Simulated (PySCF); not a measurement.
## [Pr(NC)2]+ at several levels of theory

Computed with PySCF 2.14.0 (density fitting, no spin-orbit coupling) at the geometry relaxed with PBE0:

```xyz
5
[Pr(NC)2]+ (singlet in the valence; each metal's 4f electrons, 2 of them, lie in its core potential, out of spins and levels)
Pr    0.0000    0.0000   -0.6269
N     1.8021    0.0000    0.6193
C     2.7634    0.0000    1.3335
N    -1.8021    0.0000    0.6193
C    -2.7634    0.0000    1.3335
```

```
level                                                 basis    state  HOMO (eV)  gap (eV)  charge on Pr1 (e)  population of f-type functions on Pr1 (polarisation alone where 4f lies in the core)  dipole about the centre of mass (D)  largest force component (eV/Å)
 PBE0     Pr lcecp-1-SVP with ECP48, N def2-SVP, C def2-SVP  singlet     -12.62      4.65               1.64                                                                                  0.07                                 8.09                            0.01
 BLYP                                              the same  singlet     -10.97      2.20               1.46                                                                                  0.06                                 7.66                            1.06
 PBE0  Pr lcecp-1-TZVP with ECP48, N def2-TZVP, C def2-TZVP  singlet     -12.72      4.81               1.88                                                                                  0.07                                 8.11                            0.70
```

In the lcecp rows the 4f levels are missing from HOMO and gap, and the state counts the valence alone.

Charges are Mulliken's, which hang on the basis. The relaxation used the grid (50, 194), these runs (75, 302) or, all-electron (x2c bases, spin-free X2C Hamiltonian), (99, 590).

(1) What does TPSS with Pr lcecp-1-SVP with ECP48, N def2-SVP, C def2-SVP give here?

An lcecp potential fixes the number of 4f electrons, so in runs with it no electron can move into or out of that shell.

Results:

(1) state singlet, HOMO (eV) -11.26, gap (eV) 2.73, charge on Pr1 (e) 1.58, population of f-type functions on Pr1 (polarisation alone where 4f lies in the core) 0.06, dipole about the centre of mass (D) 7.85, largest force component (eV/Å) 0.84. Time: 4.2 s on 2 threads of Arm Neoverse V2 (shared host), from an already converged density.
